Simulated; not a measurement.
Reactions of `[SiH3][CH2][AlH][Br]`.

Gas-phase electronic energies from the program, PBE0-D4/def2-TZVP geometries. CCSD(T)/CBS adds triple-zeta CCSD(T) − MP2 to the extrapolated MP2 energy (def2 sets, frozen cores). This one scheme is used for every species. Functionals use def2-TZVPP. Elements past krypton have def2 core potentials. For Br, Sb outer-core shells are correlated without core-valence functions, which leaves a few kJ/mol of doubt a bond. Scalar relativity is left out up to krypton. Each species was taken in one conformer, which may not be the lowest. Close contacts that the SMILES don't draw, and that count in the energies: Cl···Al 2.48 Å in `[SiH3][CH2][AlH][CH2]Cl`.

| reaction | PBE0-D4 (kcal/mol) | HF/CBS(def2) (kcal/mol) | r2SCAN-D4 (kcal/mol) | CCSD(T)/CBS(def2) (kcal/mol) |
| --- | --- | --- | --- | --- |
| `[SiH3][CH2][AlH][Br]` + H–F → `[F][AlH][CH2][SiH3]` + HBr | -3.0 | -6.1 | -5.2 | -3.9 |
| `[SiH3][CH2][AlH][Br]` + `[CH3][SbH][SH]` → `[CH3][Sb]([SiH3])[SH]` + `[CH3][AlH][Br]` | -7.4 | -3.6 | -6.4 | -6.6 |
| `[SiH3][CH2][AlH][Br]` + `O[Si](O)([SiH3])Br` → `[SiH3][CH2][AlH][SiH3]` + `O[Si](O)(Br)Br` | 17.9 | 20.3 | 18.7 | 18.6 |
| `[SiH3][CH2][AlH][Br]` + `CSB(O)F` → `OB(F)S[SiH3]` + `C[CH2][AlH][Br]` | -9.6 | -10.0 | -9.2 | -9.4 |
| `[SiH3][CH2][AlH][Br]` + HCl → `[SiH3][CH2][AlH][Cl]` + HBr | 0.2 | -0.1 | -0.3 | 0.4 |
| `[SiH3][CH2][AlH][Br]` + `CCl` → `[SiH3][CH2][AlH][CH2]Cl` + HBr | 38.5 | 45.4 | 38.1 | 39.3 |
| `[SiH3][CH2][AlH][Br]` + `C=C(O)Cl` → `C=C(Cl)O[SiH3]` + `[CH3][AlH][Br]` | -16.5 | -21.8 | -18.2 | -18.5 |
| `[SiH3][CH2][AlH][Br]` + `BB` → `BB[SiH3]` + `[CH3][AlH][Br]` | 1.1 | 5.1 | 1.2 | 3.2 |
| `[SiH3][CH2][AlH][Br]` + `N[SiH](F)Br` → `F[SiH](Br)N[SiH3]` + `[CH3][AlH][Br]` | -9.2 | -13.0 | -10.0 | -10.5 |
| `[SiH3][CH2][AlH][Br]` + H₂ → `[AlH2][CH2][SiH3]` + HBr | 36.8 | 34.7 | 38.4 | 37.9 |

Largest T1 diagnostic: 0.015, for `BB[SiH3]`.

Wall times of runs on species here (2 to 13 atoms): PBE0-D4/def2-TZVPP single point (25 runs), 0.05 to 8.5 s each on 2 to 4 threads; r2SCAN-D4/def2-TZVPP single point (25 runs), 0.2 to 11 s each on 2 to 4 threads; PBE0-D4/def2-TZVP vibrational analysis (18 runs), 0.15 s to 5.2 min each on 2 to 4 threads; CCSD(T)/def2-TZVPP single point (25 runs), 0.1 s to 6.2 min each on 2 to 4 threads, plus one NVIDIA H100 GPU for 2 of the runs. They ran on various AMD EPYC, Arm Neoverse and Intel Xeon processors (where recorded). Some hosts and some GPUs were shared, and the program was a development build.
